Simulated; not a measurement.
A set of 12 reactions (hydrolysis), with CCSD(T)/CBS values in kJ/mol:

| reaction | ΔE |
| --- | --- |
| `[CH3][SnH2][SiH2]S` + H₂O → `[CH3][SnH2][SiH2]O` + H₂S | -15.0 |
| `[NH]=[Mo](=[NH])([OH])[F]` + H₂O → `[NH]=[Mo](=[NH])([OH])[OH]` + H–F | 29.6 |
| `C[O][Ga]([SH])[O]C` + H₂O → `C[O][Ga]([OH])[SH]` + CH₃OH | -1.6 |
| `C#CBN=C` + H₂O → `C#CBO` + `C=N` | -32.2 |
| `OC(F)B([SiH3])Cl` + H₂O → `OB([SiH3])Cl` + `OCF` | -151.5 |
| `CB([SeH])[SeH]` + H₂O → `CB(O)[SeH]` + H₂Se | -44.0 |
| `[AlH2][SiH2][SiH2][SiH3]` + H₂O → `O[SiH2][SiH3]` + `[AlH2][SiH3]` | -43.9 |
| `FC1=CB1` + H₂O → `OC1=CB1` + H–F | -37.7 |
| `CO[SiH](N)O[SiH3]` + H₂O → `CO[SiH](O)O[SiH3]` + NH₃ | -45.3 |
| `[SH][GeH2][C]1=NC1` + H₂O → `[OH][GeH2][SH]` + `C1=NC1` | -22.0 |
| `CCC[SiH2]Cl` + H₂O → `CCC[SiH2]O` + HCl | 18.3 |
| `CB([SiH3])BCl` + H₂O → `CB(O)[SiH3]` + `BCl` | -139.6 |

Calculated with an electronic-structure code (gas phase, PBE0-D4/def2-TZVP geometries, no zero-point term in ΔE). CCSD(T)/CBS adds triple-zeta CCSD(T) − MP2 to the extrapolated MP2 energy (def2 sets, frozen cores). This one scheme is used for every species. Functionals use def2-TZVPP. B3LYP here is the variant with VWN-RPA as its local correlation; programs differ in this. Elements past krypton have def2 core potentials. For Ga, Ge, Mo, Se, Sn outer-core shells are correlated without core-valence functions, which leaves a few kJ/mol of doubt a bond. Scalar relativity is left out up to krypton. One conformer a species, not always the lowest. Close contacts that the SMILES don't draw, and that count in the energies: H···Al 2.01 Å in `[AlH2][SiH2][SiH2][SiH3]`.

(1) Give the mean, mean absolute and largest difference (level minus CCSD(T)/CBS, kJ/mol) for: PBE-D4, PBE0-D4, B3LYP-D4, ωB97M-V, B2PLYP, PBE, PBE0, B3LYP, SCS-MP2/def2-TZVPP, CCSD/def2-TZVPP, CCSD(T)/def2-TZVPP, MP2/def2-QZVPP, HF/CBS(def2), CCSD/CBS(def2). (An estimate is asked.)

The largest T1 diagnostic in the set is 0.022, for `[NH]=[Mo](=[NH])([OH])[OH]` (customary mark 0.02).

CCSD(T)/CBS is a level of theory with its own doubt, and the functionals carry their triple-zeta basis error, so these figures describe this set and don't rank the functionals.

Results:

(1) The program gave:
```json
{"level": "PBE-D4", "mean": "4.5", "mean absolute": "5.5", "largest": "23.0"}
{"level": "PBE0-D4", "mean": "2.5", "mean absolute": "4.7", "largest": "17.5"}
{"level": "B3LYP-D4", "mean": "-3.0", "mean absolute": "5.2", "largest": "-12.6"}
{"level": "ωB97M-V", "mean": "-4.0", "mean absolute": "5.5", "largest": "-14.7"}
{"level": "B2PLYP", "mean": "-7.0", "mean absolute": "8.2", "largest": "-20.0"}
{"level": "PBE", "mean": "1.1", "mean absolute": "5.5", "largest": "12.1"}
{"level": "PBE0", "mean": "-0.5", "mean absolute": "4.5", "largest": "-8.3"}
{"level": "B3LYP", "mean": "-8.3", "mean absolute": "11.0", "largest": "-25.7"}
{"level": "SCS-MP2/def2-TZVPP", "mean": "-6.2", "mean absolute": "6.2", "largest": "-19.0"}
{"level": "CCSD/def2-TZVPP", "mean": "-5.5", "mean absolute": "5.8", "largest": "-12.4"}
{"level": "CCSD(T)/def2-TZVPP", "mean": "-3.6", "mean absolute": "3.6", "largest": "-6.0"}
{"level": "MP2/def2-QZVPP", "mean": "-0.5", "mean absolute": "2.8", "largest": "6.1"}
{"level": "HF/CBS(def2)", "mean": "-17.3", "mean absolute": "20.3", "largest": "-60.2"}
{"level": "CCSD/CBS(def2)", "mean": "-2.0", "mean absolute": "2.4", "largest": "-8.6"}
```

Wall-clock times of runs on species here (2 to 15 atoms): PBE-D4/def2-TZVPP single point (36 runs), 0.2 to 4 s each on 2 to 4 threads, plus one NVIDIA H100 GPU for 3 of the runs; B3LYP-D4/def2-TZVPP single point (36 runs), 0.25 to 9 s each on 2 to 4 threads, plus one NVIDIA H100 GPU for 3 of the runs; wB97M-V/def2-TZVPP single point (36 runs), 0.55 to 20 s each on 2 to 4 threads, plus one NVIDIA H100 GPU for 3 of the runs; CCSD(T)/def2-QZVPP single point (10 runs), 0.75 to 87 s each on 2 threads, plus one NVIDIA H100 GPU for one of the runs; MP2/def2-QZVPP single point (26 runs), 3.1 to 42 s each on 2 to 4 threads, plus one NVIDIA H100 GPU for 5 of the runs; PBE0-D4/def2-TZVP vibrational analysis (24 runs), 0.8 s to 4 min each on 2 to 4 threads. They ran on various AMD EPYC, Arm Neoverse and Intel Xeon processors (where recorded). Some hosts and some GPUs were shared, so the times are rough. The program was a development build.
